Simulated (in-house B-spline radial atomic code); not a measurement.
# RPA and G0W0 on BLYP: Mt III (Mt2+)

Configuration [Rn] 5f14 6d5 7s2, highest spin, mean-field start BLYP. Computed with an all-electron radial atomic-structure program (B-spline basis): all electrons, scalar-relativistic (spin-free one-electron X2C), finite nucleus, each spin shell either full or empty, empty states to l = 9 with an (l + 1/2)⁻⁴ tail; G0W0 by contour deformation at full frequency.

The configuration is carried over from the isoelectronic series.

Without the two-electron picture change, the correlation of inner shells comes somewhat too large for so heavy an element.

Command:
```bash
python run_gw.py task.json out
```
Settings (radii: box in bohr, nucleus in fm):
```
Z                        109
electrons                107
configuration            [Rn] 5f14 6d5 7s2
hamiltonian              x2c
method                   b88,lyp
lmax                     9
rms_radius               6.01962
spin_polarised           True
box_radius               17.55
intervals                68
ion_configuration        [Rn] 5f14 6d5 7s1
```

Time taken, with all properties: 50 s on 1 thread of Arm Neoverse N1, on a shared host.

Energies (hartree):

```
                                     term         value
                         mean-field total  -43687.11685
Hartree-Fock functional on these orbitals  -43670.04968
                      direct second order       -12.008
                    second-order exchange        2.9434
                         SOSEX correction        2.7259
```

(1) What is the RPA correlation energy, and what remains with SOSEX?

Quasi-particle levels (eV):

```json
{"level": "7s down", "occupied": "yes", "mean field": "-24.223", "Σx - vxc": "-1.83", "Σc": "?", "QP weight": "?", "G0W0": "?"}
{"level": "7s up", "occupied": "yes", "mean field": "-26.219", "Σx - vxc": "-3.98", "Σc": "-1.63", "QP weight": "0.892", "G0W0": "-31.82"}
{"level": "6d up", "occupied": "yes", "mean field": "-26.611", "Σx - vxc": "-6.47", "Σc": "-0.09", "QP weight": "0.891", "G0W0": "-33.17"}
{"level": "6d down", "occupied": "no", "mean field": "-23.856", "Σx - vxc": "8.07", "Σc": "-3.70", "QP weight": "0.886", "G0W0": "-19.486"}
```

G0W0 = mean field + (Σx - vxc) + Σc, with Σc (partial-wave tail included) taken at the quasi-particle energy. Only the outer levels were computed. Levels of low weight are left out.

(2) Where does G0W0 put 7s down?

(3) What does it cost to remove one electron (to [Rn] 5f14 6d5 7s1) by differences of total energies, each species on its own start (correlation terms add to the Hartree-Fock functional)?

Answers

(1) RPA gives -10.468 hartree (-2.66 eV per electron); RPA + SOSEX gives -7.7425, and the second-order doubles -9.0642 hartree (no singles). RPA lacks exchange-type terms and so overcorrelates at short range.

(2) At -28.480 eV, with Σc = -2.43 eV and a quasi-particle weight of 0.913.

(3) BLYP 28.484 eV, Hartree-Fock functional 25.531 eV, + RPA 28.790 eV, + RPA + SOSEX 27.725 eV, + second order 29.580 eV.
